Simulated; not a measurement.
Reaction (formal exchange of groups at the Si–C bond): `C[SiH2]C(F)Cl` + BH₃ → `B[SiH2]C(F)Cl` + CH₄

Isolated molecules relaxed with PBE0-D4/def2-TZVP; ΔE leaves out vibrations. CCSD(T)/CBS is the MP2 limit (def2-TZVPP, def2-QZVPP) plus CCSD(T) − MP2 in def2-TZVPP, frozen cores. This one scheme is used for every species. Functionals use def2-TZVPP. B3LYP here is the variant with VWN-RPA as its local correlation; programs differ in this. One conformer a species, not always the lowest.

`C[SiH2]C(F)Cl`:

Z-matrix (Å, degrees):
```
C
Si 1 1.860
H 1 1.092 2 110.3
H 1 1.091 2 110.7 3 -120.0
H 1 1.092 2 110.6 3 119.8
C 2 1.911 1 109.6 3 58.6
H 2 1.488 1 111.8 3 -59.3
H 2 1.485 1 112.9 3 177.1
Cl 6 1.785 2 109.4 1 60.1
F 6 1.372 2 110.5 1 -59.8
H 6 1.092 2 114.4 1 178.4
```

BH₃:

Cartesian coordinates in Å:
```
B 0.000 0.000 0.000
H -0.196 -1.071 0.489
H -0.392 0.234 -1.103
H 0.588 0.837 0.614
```

`B[SiH2]C(F)Cl`:

```xyz
10

B     1.265   -1.280   -0.643
Si    0.399    0.506   -0.337
C    -1.201    0.363    0.699
F    -0.929   -0.229    1.908
Cl   -1.904    1.973    0.987
H     2.386   -1.338   -1.056
H     0.685   -2.310   -0.466
H     1.284    1.478    0.355
H     0.002    1.059   -1.664
H    -1.987   -0.222    0.216
```

CH₄:

Z-matrix (Å, degrees):
```
C
H 1 1.090
H 1 1.090 2 109.5
H 1 1.090 2 109.5 3 -120.0
H 1 1.090 2 109.5 3 120.0
```

Task: Is it downhill or uphill in electronic energy at CCSD(T)/CBS, and by how much? (Estimate.)

Result: the program gave: Uphill: ΔE = +15.7 kJ/mol.

Task: What do these levels give: PBE-D4, PBE0-D4, ωB97X-V, B3LYP, HF/def2-TZVPP, CCSD/def2-TZVPP, CCSD(T)/def2-TZVPP, HF/def2-QZVPP, SCS-MP2/def2-QZVPP, HF/CBS(def2), MP2/CBS(def2), CCSD/CBS(def2)? (Best estimate.)

Result: The calculation gave: PBE-D4 4.3, PBE0-D4 9.1, ωB97X-V 14.9, B3LYP 10.3, HF/def2-TZVPP 19.8, CCSD/def2-TZVPP 15.6, CCSD(T)/def2-TZVPP 15.3, HF/def2-QZVPP 20.2, SCS-MP2/def2-QZVPP 21.6, HF/CBS(def2) 20.3, MP2/CBS(def2) 22.8, CCSD/CBS(def2) 15.9 kJ/mol.

Largest T1 diagnostic among the species: 0.012.

The D4 term adds +3.1 kJ/mol with B3LYP and +1.7 kJ/mol with PBE0; it sums over pairs of atoms, weighted by their polarisabilities, and B3LYP, whose exchange is more repulsive, gets the larger term. From PBE to PBE0 (25 % exact exchange), in def2-TZVPP and without D4, ΔE moves by +5.1 kJ/mol.

Wall times of runs on species here (4 to 11 atoms): PBE-D4/def2-TZVPP single point (4 runs), 0.3 to 2.6 s each on 2 to 4 threads; PBE0-D4/def2-TZVPP single point (4 runs), 0.25 to 3.1 s each on 2 to 4 threads; wB97X-V/def2-TZVPP single point (4 runs), 0.75 to 8 s each on 2 to 4 threads; CCSD(T)/def2-QZVPP single point (2 runs), 4.6 to 4.8 s each on 2 threads; MP2/def2-QZVPP single point (2 runs), 18 to 20 s each on 4 threads; CCSD(T)/def2-TZVPP single point (4 runs), 0.55 s to 2.3 min each on 2 to 4 threads. They ran on Arm Neoverse V1 or Arm Neoverse V2 (where recorded). Some hosts were shared, so the times are rough. The program was a development build.
